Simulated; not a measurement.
`BN([SiH3])C=C` + `C#COC` → `C#COC[SiH3]` + `BNC=C`  (formal exchange of groups at the Si–N bond)

Calculated with an electronic-structure code (gas phase, PBE0-D4/def2-TZVP geometries, no zero-point term in ΔE). CBS: MP2 limit from def2 TZ/QZ plus the TZ coupled-cluster correction, frozen cores. This one scheme is used for every species. DFT in def2-TZVPP. One conformer a species, not always the lowest.

CCSD(T)/CBS gives +54.3 kJ/mol.

Q: Another level gave +46.1 kJ/mol. Which?
A. r2SCAN-D4/def2-TZVPP
B. CCSD(T)/def2-TZVPP
C. LDA (SPW92)/def2-TZVPP
D. revPBE/def2-TZVPP

A: A. r2SCAN-D4 46.1, revPBE 34.2, LDA (SPW92) 41.6, CCSD(T)/def2-TZVPP 54.8 kJ/mol.

Largest T1 diagnostic among the species: 0.013.

From PBE to PBE0 (25 % exact exchange), in def2-TZVPP and without D4, ΔE moves by +5.7 kJ/mol. The D4 term adds +5.1 kJ/mol with B3LYP and +2.6 kJ/mol with PBE0; it sums over pairs of atoms, weighted by their polarisabilities, and B3LYP, whose exchange is more repulsive, gets the larger term.

B3LYP here is the variant with VWN-RPA as its local correlation; programs differ in this.

CCSD(T)/CBS has its own doubt, a few kJ/mol and more with outer-core shells, so smaller differences from it don't rank the levels.

Wall-clock times of runs on species here: PBE0-D4/def2-TZVP vibrational analysis (3 runs), 56 s to 2.4 min each. They ran on 2 to 4 threads of various AMD EPYC and Arm Neoverse processors, plus one NVIDIA H100 GPU for one of the runs. Shared hosts and GPUs; development build.
